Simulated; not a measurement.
Values are calculated unless marked as measured or tabulated.
All-electron atom: Cm18+ in [Xe] 4f14 5d10.

Code: a radial shooting solver on a logarithmic mesh with Libxc functionals. Model: scalar-relativistic Kohn-Sham, PBE, spin-polarised, spherical densities, finite nucleus; Fermi nuclear charge, rms radius 5.8153 fm.

Energy parts (Ry):
part                        energy
total                  -62207.6257
kinetic                 74471.2260
electron-nucleus      -156560.6521
Hartree                 20873.9847
exchange-correlation     -992.1843

Orbitals (lengths in bohr, moments of r in powers of bohr; r(max) is where P^2 peaks; r(90%) holds 90 % of the orbital's charge):
\begin{tabular}{lrrrrr}
orbital & occ. & eigenvalue (Ry) & r(max) & r(90%) & <r^4> \\ \hline
1s & 2 & -9485.873 & 0.007511 & 0.0238 & 1.558e-07 \\
2s & 2 & -1824.854 & 0.04519 & 0.0841 & 0.00002087 \\
2p & 6 & -1498.239 & 0.03909 & 0.0830 & 0.00001985 \\
3s & 2 & -486.9363 & 0.1282 & 0.204 & 0.0007335 \\
3p & 6 & -397.1367 & 0.1321 & 0.215 & 0.0009035 \\
3d & 10 & -324.0694 & 0.1082 & 0.203 & 0.0007015 \\
4s & 2 & -146.4809 & 0.2847 & 0.427 & 0.01441 \\
4p & 6 & -117.1266 & 0.3062 & 0.466 & 0.02037 \\
4d & 10 & -89.30415 & 0.3087 & 0.493 & 0.02511 \\
4f & 14 & -60.53261 & 0.2654 & 0.501 & 0.02641 \\
5s & 2 & -52.60331 & 0.5816 & 0.848 & 0.2288 \\
5p & 6 & -43.03334 & 0.6446 & 0.949 & 0.3562 \\
5d & 10 & -33.23651 & 0.7114 & 1.08 & 0.5787 \\
6s & 0 & -25.50364 & 1.110 & 1.55 & 2.570 \\
6p & 0 & -21.95970 & 1.241 & 1.72 & 3.926 \\
\end{tabular}

The highest occupied level is 5d at -452.21 eV. The electron density at the nucleus is 9.647e+06 e/bohr^3 (large components only). For comparison, the ionisation energy in NIST's Atomic Spectra Database is 460 eV (theoretical). In exact Kohn-Sham theory the highest level is minus the ionisation energy, but local and semilocal functionals leave it too shallow, through self-interaction and a potential that decays too fast; potentials with the right tail come closer. Summed over all electrons, <r^2> = 14.57 bohr^2, which gives a Langevin (diamagnetic) susceptibility term of -11.5 x 10^-6 cm^3/mol. The density falls to 0.001 e/bohr^3 at r = 1.81 bohr.

Beside tabulated values, note that scalar-relativistic runs lack spin-orbit coupling.

Run time: the run behind this took 0.27 s of wall time on one thread (processor not recorded).
